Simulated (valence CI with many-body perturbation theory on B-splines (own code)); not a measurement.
Results of a calculation; reference values are marked as such.
**Run record, Bh76+**

Method: configuration interaction combined with many-body perturbation theory (CI+MBPT): three valence electrons over a frozen Dirac-Fock core [Ar] 3d10, radial functions for each j: 11 s, 11 p, 10 d, 8 f, 5 g, 2 h, with the one-electron correlation potential Σ1 (screened to all orders), the two-electron term Σ2, the three-electron term Σ3, Breit, model QED; selected single and double excitations, second order for the rest, scaled by the run's own slope (own B-spline code, finite nucleus).

Command, and the settings that its task file holds:

```sh
python run_cv.py task.json out
```

```
atom Bh  Z=107  mass_number=270  rms_radius_fm=5.9733
core [Ar] 3d10
valence 4s2 4p1
avg = 1
basis = M
breit = 1
cap = 32000
capref = 2000
cscale = 1
de = 0.0
dress = 0
eps = 2e-08
extrap = 1
h = 0.27
hh = 1
l2 = 3
lcore = 6
maxit = 60
n2 = 5
natural = 1
nlev = 150
nno = [5, 5, 5, 4, 2, 1]
nroot = 36
nsp = [6, 6, 5, 4, 3, 1]
pt2 = 1
qed = 1
rpa = 1
s1 = 1
s2 = 1
s3 = 1
screen = 1
tol = 2e-05
whole = 1
```

Roughly how long does this run take on one core of Arm Neoverse N1, and how much memory?

2.6 min on 1 thread of Arm Neoverse N1, with other jobs on the host, peak memory 0.81 GiB.

Log. The first blocks belong to the next ion, which gives the ionisation energy. Fields: 2J, parity (1 odd), roots, reference size, generating configurations, candidates as configurations/state functions, variational space P, stored matrix elements, Davidson steps; e2 is the range of second-order energies in hartree. The first line gives the box (bohr), its intervals, the orbitals and the steps of their self-consistent field. Window is the range of levels sought, series limit the energy at which the first omitted orbital would enter, core excitation an estimate of the first excitation out of the core, left out the lowest levels not solved, and shifts from estimates the range by which levels moved from their first estimate, all in cm⁻¹.

```
rmax 3.0 intervals 56 orbitals 83 references ['4s2 4p', '4s2 4d', '4s 4p2', '4s2 4f', '4s 4p 4d'] scf 2 t 2.1
2J=0 par=0 roots 2 ref 18 generators 2 cand 398/398 P 396/396 nnz 0 it 0
2J=0 par=0 roots 2 ref 18 generators 4 cand 20/20 P 409/409 nnz 0 it 0
   second order: generators 4 cand 7/7 e2 -0.00000 -0.00000
reference levels 1227, estimated 493, window 21911302 1/cm; series limit 41172174, core excitation 30472776
2J=1 par=1 roots 17 ref 76 generators 18 cand 8113/12615 P 4409/6400 nnz 4.3e+06 it 5
2J=1 par=1 roots 17 ref 76 generators 27 cand 6604/10506 P 7712/11882 nnz 1.4e+07 it 5
   second order: generators 43 cand 6215/9760 e2 -0.00002 -0.00000
2J=1 par=0 roots 13 ref 82 generators 17 cand 8112/12605 P 4397/6399 nnz 4.5e+06 it 4
2J=1 par=0 roots 13 ref 82 generators 26 cand 6618/10527 P 6737/10327 nnz 1.1e+07 it 4
   second order: generators 37 cand 6392/9995 e2 -0.00001 -0.00000
2J=3 par=1 roots 26 ref 129 generators 20 cand 10767/24214 P 3316/6399 nnz 4.9e+06 it 5
2J=3 par=1 roots 26 ref 129 generators 35 cand 9361/21584 P 9277/20606 nnz 4.1e+07 it 5
   second order: generators 50 cand 7936/17804 e2 -0.00002 -0.00000
2J=3 par=0 roots 19 ref 136 generators 17 cand 8135/18828 P 3202/6400 nnz 5.1e+06 it 5
2J=3 par=0 roots 19 ref 136 generators 28 cand 8113/18532 P 7625/16845 nnz 3.1e+07 it 7
   second order: generators 34 cand 6136/14274 e2 -0.00003 -0.00000
2J=5 par=0 roots 21 ref 150 generators 17 cand 8855/23713 P 2893/6400 nnz 5.3e+06 it 5
2J=5 par=0 roots 21 ref 150 generators 29 cand 7896/21873 P 8299/21166 nnz 4.7e+07 it 7
   second order: generators 30 cand 3861/11201 e2 -0.00002 -0.00000
2J=5 par=1 roots 27 ref 139 generators 18 cand 9102/24444 P 2934/6400 nnz 5.1e+06 it 6
2J=5 par=1 roots 27 ref 139 generators 29 cand 7864/21821 P 9081/23616 nnz 5.8e+07 it 7
   second order: generators 37 cand 4461/13211 e2 -0.00002 -0.00000
2J=7 par=1 roots 22 ref 116 generators 16 cand 9004/25078 P 2851/6399 nnz 5.1e+06 it 5
2J=7 par=1 roots 22 ref 116 generators 27 cand 7508/21801 P 8496/22957 nnz 5.6e+07 it 6
   second order: generators 31 cand 4705/15186 e2 -0.00002 -0.00000
2J=7 par=0 roots 16 ref 122 generators 15 cand 8801/24483 P 2854/6400 nnz 5.2e+06 it 5
2J=7 par=0 roots 16 ref 122 generators 22 cand 8923/26924 P 7684/20363 nnz 4.4e+07 it 6
   second order: generators 27 cand 4093/12961 e2 -0.00002 -0.00001
2J=9 par=0 roots 9 ref 84 generators 10 cand 7970/21593 P 3174/6400 nnz 5.2e+06 it 5
...
2J=11 par=0 roots 2 ref 40 generators 6 cand 4837/13287 P 3496/7467 nnz 7.3e+06 it 4
   second order: generators 8 cand 5346/15788 e2 -0.00003 -0.00002
2J=11 par=1 roots 6 ref 38 generators 7 cand 6101/15805 P 3055/6400 nnz 5.8e+06 it 4
2J=11 par=1 roots 6 ref 38 generators 11 cand 5808/16919 P 5095/12160 nnz 2e+07 it 4
   second order: generators 20 cand 5074/15186 e2 -0.00002 -0.00001
2J=13 par=1 roots 2 ref 13 generators 3 cand 2898/7134 P 1940/3945 nnz 2.7e+06 it 4
2J=13 par=1 roots 2 ref 13 generators 4 cand 2888/7027 P 2755/5944 nnz 5.9e+06 it 4
   second order: generators 8 cand 5172/13567 e2 -0.00002 -0.00002
left out: unestimated 31842306, estimated 23185124, shifts from estimates -8 to 22
operators 4.5
```

The Davidson iterations converged.

The last digits are not significant, and no measured levels were compared; by estimate large intervals hold to a few tenths of a per cent, small ones and those within an open d or f shell to about a per cent.

- Valence energy: -769.8329 hartree
- Ionisation energy: 6759.6 eV (NIST: 6760 ± 110 eV (theoretical))
- Reference configurations for the orbitals: 4s2 4p, 4s2 4d, 4s 4p2, 4s2 4f, 4s 4p 4d
- Radial orbitals: 83
- Box radius: 3.013 bohr
- Largest variational space: 23616
- Lowest levels: (4s^2 4p1/2) J=1/2 0.00, (4s 4p1/2^2) J=1/2 1580.8, (4s^2 4p3/2) J=3/2 5940.8, (4s 4p1/2 4p3/2) J=3/2 [a] 7320.4, (4s 4p1/2 4p3/2) J=5/2 7443.0, (4s 4p1/2 4p3/2) J=3/2 [b] 7593.6, (4s 4p1/2 4p3/2) J=1/2 7618.2, (4s^2 4d3/2) J=3/2 8265.0, (4p1/2^2 4p3/2) J=3/2 9166.1, (4s^2 4d5/2) J=5/2 9352.5, (4s 4p1/2 4d3/2) J=3/2 [a] 9524.7, (4s 4p1/2 4d3/2) J=5/2 9644.4, (4s 4p1/2 4d3/2) J=1/2 9821.5, (4s 4p1/2 4d3/2) J=3/2 [b] 9859.8 × 10³ cm⁻¹

Levels are named by their leading jj configuration (3d3/2^4 stands for four electrons in 3d with j = 3/2), which in mixed levels can hold well under half, so a name can repeat and another be missing. Letters in brackets count levels of one name in rising energy.
